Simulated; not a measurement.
Reactions of H$_{3}$HfIO$_{3}$ (`[OH][Hf]([OH])([OH])[I]`).

Computed with an electronic-structure code on PBE0-D4/def2-TZVP structures; ΔE is electronic, products minus reactants. CBS: MP2 limit from def2 TZ/QZ plus the TZ coupled-cluster correction, frozen cores. This one scheme is used for every species. DFT in def2-TZVPP. Elements past krypton have def2 core potentials. For Br, Hf, I outer-core shells are correlated without core-valence functions, which leaves a few kJ/mol of doubt a bond. Scalar relativity is left out up to krypton. Each species was taken in one conformer, which may not be the lowest.

```
                                                                     reaction  CCSD(T)/CBS(def2) (eV)
           `[OH][Hf]([OH])([OH])[I]` + NH₃ → `[NH2][Hf]([OH])([OH])[OH]` + HI                    1.12
`[OH][Hf]([OH])([OH])[I]` + `CB(C)F` → `[CH3][Hf]([OH])([OH])[OH]` + `CB(F)I`                    1.45
     `[OH][Hf]([OH])([OH])[I]` + `N=C=O` → `O=C=[N][Hf]([OH])([OH])[OH]` + HI                    0.21
            `[OH][Hf]([OH])([OH])[I]` + HBr → `[OH][Hf]([OH])([OH])[Br]` + HI                   -0.10
             `[OH][Hf]([OH])([OH])[I]` + H–F → `[OH][Hf]([OH])([F])[I]` + H₂O                   -0.48
             `[OH][Hf]([OH])([OH])[I]` + H–F → `[OH][Hf]([OH])([OH])[F]` + HI                       ?
            `[OH][Hf]([OH])([OH])[I]` + H₂O → `[OH][Hf]([OH])([OH])[OH]` + HI                    0.44
            `[OH][Hf]([OH])([OH])[I]` + H₂S → `[OH][Hf]([OH])([OH])[SH]` + HI                       ?
```

(1) Fill in the missing values. (Estimate.)

Largest T1 diagnostic: 0.018, for `N=C=O`.

Answers

(1) Computed: `[OH][Hf]([OH])([OH])[I]` + H–F → `[OH][Hf]([OH])([OH])[F]` + HI: -0.13 eV; `[OH][Hf]([OH])([OH])[I]` + H₂S → `[OH][Hf]([OH])([OH])[SH]` + HI: +0.68 eV.

Wall times of runs on species here (2 to 11 atoms): PBE0-D4/def2-TZVPP single point (18 runs), 0.15 to 4.4 s each on 2 to 4 threads; CCSD(T)/def2-TZVPP single point (18 runs), 0.25 s to 5.6 min each on 2 to 4 threads, plus one NVIDIA H100 GPU for 2 of the runs; PBE0-D4/def2-TZVP relaxation (18 runs), 0.6 s to 2.2 min each on 2 to 4 threads; PBE0-D4/def2-TZVP vibrational analysis (18 runs), 0.8 s to 4.1 min each on 2 to 4 threads. They ran on various AMD EPYC, Arm Neoverse and Intel Xeon processors (where recorded). Some hosts and some GPUs were shared, and the program was a development build.
